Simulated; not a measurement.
Coulomb parameter of the 5d shell of the tantalum ion Ta+ in the model configuration [Xe] 4f14 5d2 6s1 6p1, as a second difference U = [E(n + 1) + E(n - 1) - 2 E(n)] / (1)^2 with all orbitals relaxed. "Bare": the charge of the atom changes with n. "Screened": the 6p shell takes up the change at fixed total charge, which measures U(5d,5d) + U(6p,6p) - 2 U(5d,6p). Calculated with a radial shooting solver on a logarithmic mesh with Libxc functionals: scalar-relativistic Kohn-Sham, PBEsol, spin-unpolarised, spherical densities, finite nucleus; Fermi nuclear charge, rms radius 5.3507 fm. Estimate both.

Answer. U(bare) = 9.357 eV, U(screened by 6p) = 1.645 eV, against the Slater integral F0(5d,5d) = 12.477 eV with frozen orbitals.

Cost: 5 timed runs behind this needed 0.12 to 0.13 s of wall time each (median 0.12 s), on one thread (processor not recorded).
